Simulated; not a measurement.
`NC(=S)[SiH2][SiH3]` + H₂O → `NC(=S)[SiH2]O` + SiH₄  (formal hydrolysis of the Si–Si bond)

Program: an electronic-structure code. Geometries: PBE0-D4/def2-TZVP. ΔE: electronic, gas phase. CBS: MP2 limit from def2 TZ/QZ plus the TZ coupled-cluster correction, frozen cores. This one scheme is used for every species. DFT in def2-TZVPP. B3LYP here is the variant with VWN-RPA as its local correlation; programs differ in this. Each species was taken in one conformer, which may not be the lowest.

`NC(=S)[SiH2][SiH3]`:

```xyz
12

N    -2.356   -0.088   -0.447
C    -1.283    0.019    0.336
S    -1.221   -0.512    1.893
Si    0.306    0.821   -0.314
Si    2.085   -0.564    0.294
H    -3.196   -0.518   -0.087
H    -2.353    0.249   -1.395
H     0.208    1.003   -1.797
H     0.398    2.173    0.296
H     3.281   -0.213   -0.522
H     1.714   -1.975    0.012
H     2.417   -0.397    1.730
```

H₂O:

```xyz
3

O    -0.161   -0.040    0.352
H    -0.234   -0.637   -0.396
H     0.396    0.678    0.044
```

`NC(=S)[SiH2]O`:

```xyz
10

N     0.876    0.726   -1.244
C     0.951   -0.216   -0.309
S     2.243   -1.191   -0.022
Si   -0.514   -0.515    0.823
O    -1.648    0.584    0.319
H     1.659    0.895   -1.858
H     0.037    1.277   -1.345
H    -0.993   -1.907    0.655
H    -0.110   -0.275    2.229
H    -2.501    0.621    0.752
```

SiH₄:

```xyz
5

Si    0.000    0.000    0.000
H    -0.406    1.418    0.170
H    -0.820   -0.624   -1.069
H    -0.209   -0.731    1.275
H     1.435   -0.062   -0.376
```

```json
{"level": "PBE-D4", "ΔE (kJ/mol)": "-76.1", "difference from CCSD(T)/CBS": "17.0"}
{"level": "r2SCAN-D4", "ΔE (kJ/mol)": "-94.8", "difference from CCSD(T)/CBS": "-1.7"}
{"level": "PBE0-D4", "ΔE (kJ/mol)": "-81.0", "difference from CCSD(T)/CBS": "12.1"}
{"level": "B3LYP-D4", "ΔE (kJ/mol)": "-97.8", "difference from CCSD(T)/CBS": "-4.7"}
{"level": "ωB97X-V", "ΔE (kJ/mol)": "-97.3", "difference from CCSD(T)/CBS": "-4.2"}
{"level": "ωB97M-V", "ΔE (kJ/mol)": "-101.6", "difference from CCSD(T)/CBS": "-8.5"}
{"level": "B2PLYP", "ΔE (kJ/mol)": "-106.0", "difference from CCSD(T)/CBS": "-12.9"}
{"level": "PBE", "ΔE (kJ/mol)": "-81.0", "difference from CCSD(T)/CBS": "12.1"}
{"level": "r2SCAN", "ΔE (kJ/mol)": "-96.2", "difference from CCSD(T)/CBS": "-3.1"}
{"level": "PBE0", "ΔE (kJ/mol)": "-85.6", "difference from CCSD(T)/CBS": "7.5"}
{"level": "B3LYP", "ΔE (kJ/mol)": "-105.7", "difference from CCSD(T)/CBS": "-12.6"}
{"level": "HF/def2-TZVPP", "ΔE (kJ/mol)": "-124.2", "difference from CCSD(T)/CBS": "-31.1"}
{"level": "MP2/def2-TZVPP", "ΔE (kJ/mol)": "-102.2", "difference from CCSD(T)/CBS": "-9.1"}
{"level": "SCS-MP2/def2-TZVPP", "ΔE (kJ/mol)": "-107.7", "difference from CCSD(T)/CBS": "-14.6"}
{"level": "CCSD/def2-TZVPP", "ΔE (kJ/mol)": "-100.7", "difference from CCSD(T)/CBS": "-7.6"}
{"level": "CCSD(T)/def2-TZVPP", "ΔE (kJ/mol)": "-97.0", "difference from CCSD(T)/CBS": "-3.9"}
{"level": "HF/def2-QZVPP", "ΔE (kJ/mol)": "-125.0", "difference from CCSD(T)/CBS": "-31.9"}
{"level": "MP2/def2-QZVPP", "ΔE (kJ/mol)": "-100.2", "difference from CCSD(T)/CBS": "-7.1"}
{"level": "SCS-MP2/def2-QZVPP", "ΔE (kJ/mol)": "-105.8", "difference from CCSD(T)/CBS": "-12.7"}
{"level": "HF/CBS(def2)", "ΔE (kJ/mol)": "-125.1", "difference from CCSD(T)/CBS": "-32.0"}
{"level": "MP2/CBS(def2)", "ΔE (kJ/mol)": "-98.4", "difference from CCSD(T)/CBS": "-5.3"}
{"level": "CCSD/CBS(def2)", "ΔE (kJ/mol)": "-96.9", "difference from CCSD(T)/CBS": "-3.8"}
{"level": "CCSD(T)/CBS", "ΔE (kJ/mol)": "-93.1", "difference from CCSD(T)/CBS": "0"}
```

Largest T1 diagnostic among the species: 0.017.

In def2-TZVPP, CCSD(T) changes the Hartree–Fock value by +27.3 kJ/mol (the triples alone add +3.8 kJ/mol) and MP2 changes it by +22.0 kJ/mol. From PBE to PBE0 (25 % exact exchange), in def2-TZVPP and without D4, ΔE moves by −4.6 kJ/mol.

CCSD(T)/CBS has its own doubt, a few kJ/mol and more with outer-core shells, so smaller differences from it don't rank the levels.

Wall-clock times of runs on species here (3 to 12 atoms): PBE-D4/def2-TZVPP single point (4 runs), 0.25 to 3.6 s each on 2 to 4 threads; B3LYP-D4/def2-TZVPP single point (4 runs), 0.25 to 7.5 s each on 2 to 4 threads; B97M-V/def2-TZVPP single point (3 runs), 0.55 to 12 s each on 2 to 4 threads; CCSD(T)/def2-QZVPP single point (2 runs), 1.4 to 12 s each on 2 threads; PBE0-D4/def2-TZVP relaxation (4 runs), 0.8 to 67 s each on 2 to 4 threads; CCSD(T)/def2-TZVPP single point (4 runs), 0.3 s to 3.8 min each on 2 to 4 threads. They ran on Arm Neoverse V1 or Intel Xeon Platinum 8581C (where recorded). Some hosts were shared, so the times are rough. The program was a development build.
